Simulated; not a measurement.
All-electron atom: Cd IV in [Ar] 3d10 4s2 4p4 4d9 5d2 (not the ground configuration). All-electron calculation, scalar-relativistic Kohn-Sham, PBE, spin-unpolarised, spherical densities, point nucleus. Program: a radial shooting solver on a logarithmic mesh with Libxc functionals.

Radial electron density D(r) = 4 pi r^2 rho(r):

| r (bohr) | D(r) (e/bohr) |
|---|---|
| 0.001211 | 1.891 |
| 0.001628 | 3.162 |
| 0.002172 | 5.146 |
| 0.00292 | 8.336 |
| 0.003895 | 13.02 |
| 0.005236 | 19.92 |
| 0.006984 | 28.88 |
| 0.00939 | 39.95 |
| 0.01252 | 50.90 |
| 0.01684 | 59.28 |
| 0.02246 | 61.49 |
| 0.02995 | 57.56 |
| 0.04027 | 52.94 |
| 0.05371 | 56.90 |
| 0.07221 | 70.56 |
| 0.09631 | 78.18 |
| 0.1295 | 66.95 |
| 0.1727 | 53.57 |
| 0.2322 | 58.79 |
| 0.3097 | 61.21 |
| 0.4164 | 38.43 |
| 0.5554 | 18.98 |
| 0.7467 | 18.65 |
| 0.9959 | 17.05 |
| 1.339 | 8.411 |
| 1.786 | 2.540 |
| 2.401 | 0.9949 |
| 3.202 | 0.8215 |
| 4.305 | 0.3728 |
| 5.742 | 0.06424 |
| 7.72 | 0.002866 |

D(r) has 4 maxima, at r = 0.0212, 0.0948, 0.279, 0.828 bohr, and minima at 0.0423, 0.184, 0.631 bohr, inside which lie 2.01, 11.24, 29.15 electrons.

Timing: the calculation behind this needed 0.1 s (wall time) on one thread (processor not recorded).
